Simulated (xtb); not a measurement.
Intended: O$_{2}$Si, charge -1, doublet, geometry from GFN2-xTB (a state made from the parent by changing its charge; the spin is typed, not shown lowest), GFN2-xTB (xtb).

xtb was given this input:
```
$ xtb mol.xyz --gfn 2 --chrg -1 --uhf 1 --json

# file mol.xyz
3

O    -1.38660487    0.36377234   -0.18425808
Si   -0.02557603   -0.27268081    0.19968976
0     1.43136292    0.11341908   -0.16519900
```

It wrote (shortened):

```
########################################################################
[ERROR] Program stopped due to fatal error
-2- reading geometry input 'mol.xyz' failed
-1- Error: Cannot map symbol to atomic number
 --> mol.xyz:5:1
  |
5 | 0     1.43136292    0.11341908   -0.16519900
  | ^ unknown element
  |
########################################################################
```

Question: What went wrong, and how is it mended?

Answer: The element symbol of atom 3 was typed as 0. The program stops before any SCF cycle: `-1- Error: Cannot map symbol to atomic number`. Mend: type O.
```diff
-0     1.43136292    0.11341908   -0.16519900
+O      1.43136292     0.11341908    -0.16519900
```
The mended run converges to -10.09608 Eh.
